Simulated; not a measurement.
Input (CCSD(T)/6-31G*):

Input:
```yaml
crystal:
  periodic: [false, false, false]
  atoms:
    - {symbol: Ge, position_ang: [0.00178174, -0.00229427, 0.34278814]}
    - {symbol: F, position_ang: [0.71184924, 1.29400621, -0.60448421]}
    - {symbol: F, position_ang: [-0.71818432, -1.28584881, -0.61431806]}
basis:
  gaussian:
    orbitals: 6-31G*
magnetization: {spin_polarized: true, initial_magnetization: 2}
correlation: {method: ccsd_t, electrons: outside_noble_gas}
```

End of the output:

```
integrals: 0.05 GiB planned
560 factors; integrals over basis functions are off by at most 5.7e-4 eV
mean field: 0.19 GiB planned
mean field evaluation 1: about -61874.1088 eV, gradient 2.3e1 eV
mean field evaluation 2: about -61874.1158 eV, gradient 2.3e1 eV
mean field evaluation 4: about -61876.5561 eV, gradient 2.5e0 eV
mean field evaluation 8: about -61876.6664 eV, gradient 3.7e-1 eV
mean field evaluation 16: about -61876.5475 eV, gradient 2.5e0 eV
mean field evaluation 32: about -61872.9152 eV, gradient 9.8e-3 eV
mean field -61876.67008715 eV, -2273.9256841893 hartree, gradient 5.6e-6 eV, S^2 2.007707; 0 other end points of the search recorded, 0 dependent functions left out
16 core orbitals not correlated
reference -61876.67008715 eV, -2273.9256841893 hartree; 10, 8 occupied and 39, 41 virtual orbitals, 560 factors
second order -11.02075158 eV of doubles, -0.00000000 eV of singles
coupled cluster: 0.15 GiB planned
cycle   1  -10.75990959 eV  change    2.6e-1 eV  update   1.0e-1
cycle   2  -11.05727626 eV  change   -3.0e-1 eV  update   3.2e-2
cycle   3  -11.14987321 eV  change   -9.3e-2 eV  update   2.1e-2
cycle   4  -11.14887899 eV  change    9.9e-4 eV  update   6.0e-3
cycle   5  -11.14455719 eV  change    4.3e-3 eV  update   3.1e-3
cycle   6  -11.14538230 eV  change   -8.3e-4 eV  update   1.3e-3
cycle   7  -11.14582357 eV  change   -4.4e-4 eV  update   6.9e-4
cycle   8  -11.14584481 eV  change   -2.1e-5 eV  update   2.6e-4
cycle   9  -11.14592750 eV  change   -8.3e-5 eV  update   1.3e-4
cycle  10  -11.14590854 eV  change    1.9e-5 eV  update   4.6e-5
cycle  11  -11.14589964 eV  change    8.9e-6 eV  update   2.3e-5
cycle  12  -11.14590666 eV  change   -7.0e-6 eV  update   6.6e-6
perturbative correction -0.23959663 eV, -0.0088050136 hartree
Total energy: -61888.05559043 eV, -2274.3440937175 hartree
```

This is an excited triplet: at this geometry the singlet lies 3.30 eV lower at RI-MP2/CBS(aug-cc-pVTZ,aug-cc-pVQZ)+[CCSD(T)-MP2]/aug-cc-pVTZ.
